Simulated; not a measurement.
Values are calculated unless marked as measured or tabulated.
Species: the gallium ion Ga+. Configuration: [Ar] 3d10 4s1 4f1 (not the ground configuration). Level of theory: scalar-relativistic Kohn-Sham, PBE, spin-polarised, spherical densities, finite nucleus; open shells are filled with parallel spins first; Fermi nuclear charge, rms radius 3.9973 fm (a radial shooting solver on a logarithmic mesh with Libxc functionals).

Radial electron density D(r) = 4 pi r^2 rho(r):

```
   r/bohr * D(r) (the largest magnitude, 43.5, reaches the edge; | marks zero)
 0.004105 |    *
 0.004779 |     *
 0.005564 |       *
 0.006477 |         *
 0.007601 |            *
 0.008849 |               *
   0.0103 |                   *
  0.01209 |                       *
  0.01407 |                           *
  0.01638 |                                *
  0.01907 |                                     *
  0.02238 |                                         *
  0.02606 |                                             *
  0.03033 |                                               *
  0.03531 |                                               *
  0.04144 |                                              *
  0.04824 |                                           *
  0.05616 |                                        *
  0.06538 |                                      *
  0.07673 |                                      *
  0.08932 |                                        *
    0.104 |                                             *
    0.122 |                                                  *
   0.1421 |                                                      *
   0.1654 |                                                      *
   0.1925 |                                                 *
   0.2259 |                                         *
    0.263 |                                *
   0.3062 |                           *
   0.3565 |                          *
   0.4183 |                             *
    0.487 |                                *
   0.5669 |                                 *
   0.6653 |                             *
   0.7745 |                       *
   0.9017 |                *
     1.05 |          *
    1.232 |      *
    1.434 |   *
    1.669 | *
    1.944 | *
    2.281 |*
    2.655 |*
    3.091 *
    3.598 *
    4.223 *
    4.916 *
    5.723 *
    6.716 *
    7.819 *
    9.102 *
     10.6 *
    12.43 *
    14.48 *
    16.85 *
    19.62 *
```

D(r) has 4 maxima, at r = 0.0339, 0.154, 0.545, 7.88 bohr, and minima at 0.0720, 0.342, 4.40 bohr, inside which lie 2.08, 10.95, 29.04 electrons.

Cost: the run behind this took 0.15 s on one thread (processor not recorded).
